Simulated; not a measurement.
Input (CCSD(T)/def2-TZVPPD):
A basis named .json is the Basis Set Exchange file of that set.

Input:
```yaml
crystal:
  periodic: [false, false, false]
  atoms:
    - {symbol: Al, position_ang: [-0.00000000, -0.00000000, -1.70357231]}
    - {symbol: Br, position_ang: [0.00000000, 0.00000000, 0.63275543]}
basis:
  gaussian:
    orbitals: def2-TZVPPD.json
total_charge: -1
magnetization: {spin_polarized: true, initial_magnetization: 1}
correlation: {method: ccsd_t, electrons: outside_noble_gas}
```

Output:

```
Functional definition: HF
integrals: 0.20 GiB planned
645 factors; integrals over basis functions are off by at most 1.2e-3 eV
mean field: 0.41 GiB planned
mean field evaluation 1: about -76582.1435 eV, gradient 1.2e1 eV
mean field evaluation 2: about -76582.2555 eV, gradient 1.2e1 eV
mean field evaluation 4: about -76583.3858 eV, gradient 1.6e0 eV
mean field evaluation 8: about -76583.5482 eV, gradient 2.2e-1 eV
mean field evaluation 16: about -76583.5525 eV, gradient 8.4e-7 eV
mean field evaluation 32: about -76583.5525 eV, gradient 4.0e-3 eV
mean field evaluation 64: about -76583.5524 eV, gradient 6.8e-3 eV
mean field evaluation 96: about -76581.9514 eV, gradient 5.6e0 eV
mean field evaluation 128: about -76582.3381 eV, gradient 8.7e-3 eV
mean field evaluation 160: about -76581.2544 eV, gradient 7.4e0 eV
mean field evaluation 192: about -76583.5522 eV, gradient 7.1e-2 eV
mean field evaluation 224: about -76582.1153 eV, gradient 9.4e-1 eV
mean field evaluation 256: about -76580.0442 eV, gradient 3.5e-2 eV
mean field evaluation 288: about -76582.0167 eV, gradient 2.6e-4 eV
mean field evaluation 320: about -76580.7521 eV, gradient 5.1e-2 eV
mean field evaluation 352: about -76580.1381 eV, gradient 1.8e-2 eV
mean field evaluation 384: about -76579.5935 eV, gradient 1.1e0 eV
mean field evaluation 416: about -76580.9429 eV, gradient 1.3e1 eV
mean field evaluation 448: about -76583.5525 eV, gradient 1.6e-4 eV
mean field evaluation 480: about -76582.3381 eV, gradient 1.0e-3 eV
mean field evaluation 512: about -76582.2106 eV, gradient 2.2e-1 eV
mean field evaluation 544: about -76582.3224 eV, gradient 3.9e-1 eV
mean field evaluation 576: about -76581.3833 eV, gradient 3.8e0 eV
mean field evaluation 608: about -76582.3380 eV, gradient 3.5e-2 eV
mean field evaluation 640: about -76580.7500 eV, gradient 1.8e-1 eV
mean field evaluation 672: about -76579.8201 eV, gradient 1.5e0 eV
mean field evaluation 704: about -76580.0306 eV, gradient 2.2e-1 eV
mean field -76583.55247947 eV, -2814.3936434243 hartree, gradient 7.8e-6 eV, S^2 0.783503; 14 other end points of the search recorded, 0 dependent functions left out
determinant -76583.55247947 eV, -2814.3936434243 hartree, with singles and doubles -76590.32804147 eV, -2814.6426407350 hartree
determinant -76582.33809737 eV, -2814.3490157052 hartree, with singles and doubles -76589.10380800 eV, -2814.5976509848 hartree
determinant -76582.01666683 eV, -2814.3372033509 hartree, with singles and doubles -76588.91115718 eV, -2814.5905711977 hartree
determinant -76581.50944003 eV, -2814.3185631095 hartree, with singles and doubles -76588.24418318 eV, -2814.5660603553 hartree
determinant -76580.75235979 eV, -2814.2907409239 hartree, with singles and doubles -76587.65705882 eV, -2814.5444839332 hartree
determinant -76580.13808580 eV, -2814.2681667712 hartree, with singles and doubles -76585.89668729 eV, -2814.4797914726 hartree
19 core orbitals not correlated
reference -76583.55247947 eV, -2814.3936434243 hartree; 6, 5 occupied and 80, 81 virtual orbitals, 645 factors
second order -6.00336460 eV of doubles, -0.00000000 eV of singles
coupled cluster: 0.39 GiB planned
cycle   1  -6.71835419 eV  change   -2.1e-1 eV  update   2.0e-2
cycle   2  -6.72776402 eV  change   -9.4e-3 eV  update   5.5e-3
cycle   3  -6.72891387 eV  change   -1.1e-3 eV  update   2.4e-3
cycle   4  -6.72996557 eV  change   -1.1e-3 eV  update   8.9e-4
cycle   5  -6.73020892 eV  change   -2.4e-4 eV  update   3.3e-4
cycle   6  -6.73029075 eV  change   -8.2e-5 eV  update   1.1e-4
cycle   7  -6.73032597 eV  change   -3.5e-5 eV  update   3.9e-5
cycle   8  -6.73034088 eV  change   -1.5e-5 eV  update   1.4e-5
cycle   9  -6.73034231 eV  change   -1.4e-6 eV  update   5.8e-6
perturbative correction -0.29543826 eV, -0.0108571558 hartree
Total energy: -76590.57826004 eV, -2814.6518360979 hartree
```

This state (charge -1, doublet) is run at the relaxed geometry of the species with charge 0 and multiplicity 1.
